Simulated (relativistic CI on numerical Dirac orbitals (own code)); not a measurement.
## Cm6+ (5f4) in a crystal field

Calculated by Dirac-Coulomb-Breit CI, orbitals from a KLI potential per configuration, model QED (radiative potential, 1s self-energy scaled to tabulated hydrogen-like ionisation energies), valence Slater integrals scaled by 0.7, one configuration in a parametric crystal field (own radial code).

Field parameters in Wybourne normalisation; cubic f-shell fields have B⁴₄ = √(5/14) B⁴₀ and B⁶₄ = −√(7/2) B⁶₀. The field is a parameter set, without covalency.

S is read from ⟨S²⟩ = S(S + 1).

Powder χT (cm³ K mol⁻¹) by Van Vleck's formula, with temperature-independent terms:

```tsv
Field	2 K	5 K	10 K	20 K	50 K	100 K	200 K	300 K
D3h, B20 = -1880, B40 = -4780, B60 = -4740, B66 = 3520 cm⁻¹	0.615	0.617	0.621	0.629	0.651	0.689	0.766	0.842
D3h, B20 = 560, B40 = -4810, B60 = -3830, B66 = -1130 cm⁻¹	0.659	0.665	0.676	0.69	0.74	0.848	0.962	1.01
D3h, B20 = 4260, B40 = -4940, B60 = 240, B66 = -1180 cm⁻¹	0.0107	0.0267	0.0534	0.107	0.267	0.515	0.805	0.926
Oh, B40 = -15210, B60 = -3800 cm⁻¹	0.0413	0.103	0.207	0.41	0.765	0.813	0.799	0.803
Oh, B40 = -8960, B60 = -3380 cm⁻¹	0.012	0.0301	0.0602	0.12	0.287	0.449	0.588	0.672
Oh, B40 = 12100, B60 = 2780 cm⁻¹	0.677	0.678	0.679	0.682	0.691	0.706	0.736	0.765
```

For D3h, B20 = 560, B40 = -4810, B60 = -3830, B66 = -1130 cm⁻¹: what effective moment follows at 300 K?

μ_eff = √(8χT) = 2.85 μB. The LS value g√(J(J + 1)) of the free ion's 5I_4 level is 2.68 μB. The level holds only 71 % of that term, so intermediate coupling accounts for much of any difference.
